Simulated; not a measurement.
# Relative stability

The two ends of one reaction step of CH₈BNO, singlet (PBE0-D4/def2-TZVP).

A:

```
12
angstrom
B -1.3325 -1.4944 0.4648
N -0.1414 -1.3154 1.1403
H -1.7638 -0.5864 -0.1954
H -1.9181 -2.5361 0.5404
H -0.5082 1.4675 0.1639
O 0.4489 1.4738 0.2522
C 1.0127 1.3829 -1.0412
H 0.2767 -2.0275 1.7144
H 0.3728 -0.4449 1.0987
H 0.7142 0.4622 -1.5550
H 0.7429 2.2426 -1.6644
H 2.0958 1.3756 -0.9184
```

B:

```
12
angstrom
B -0.5484 -0.3159 0.1018
N -0.0183 -1.2633 1.3170
H -0.9144 -1.0859 -0.7782
H -1.4777 0.3304 0.5706
H 0.3091 -0.6768 2.0791
O 0.6429 0.4385 -0.1930
C 0.5169 1.3702 -1.2204
H -0.7439 -1.8829 1.6599
H 0.7675 -1.8171 0.9887
H 1.4740 1.8812 -1.3582
H 0.2407 0.8939 -2.1729
H -0.2484 2.1276 -0.9942
```

Basis: def2-TZVPP; cores frozen in the correlated methods. B3LYP uses VWN-RPA correlation.

(1) Which structure is lower at CCSD(T), and by how much? (To be estimated.)

No T1 diagnostic of these runs exceeds 0.012.

Answers

(1) By the calculation: B, by 36.0 kJ/mol (electronic energy, against the other). By their contacts, A is a complex of BNH₄ ([BH2][NH2]) + CH₄O ([CH3][OH]) and B is CH₈BNO ([CH3][O][BH2][NH3]).

All methods give the same order:

```csv
method,E(B) − E(A) (kJ/mol)
SPW92,-62.8
PBE-D4,-35.4
BLYP-D4,-21.2
r2SCAN-D4,-40.0
B97M-V,-37.8
PBE0-D4,-40.9
B3LYP-D4,-27.0
r2SCAN0-D4,-43.3
BHLYP-D4,-32.1
CAM-B3LYP-D4,-32.6
wB97X-V,-36.4
wB97M-V,-34.4
B2PLYP,-29.2
PBE-QIDH,-45.0
RPA on PBE,-31.4
HF,-17.1
MP2,-40.2
CCSD,-34.5
CCSD(T),-36.0
```

Labels in which every atom is bracketed show which atoms are joined, not bond orders.

For scale, one of the runs: CCSD(T)/def2-TZVPP, 236 basis functions, launched by `dft run in.yaml --threads 4 --pin off --events-out ev --progress --plain --max-ram 9574MiB`. Hardware: 4 CPU threads of an Intel Xeon, shared host. Wall time 2.1 min; peak host memory 4.6 GiB.
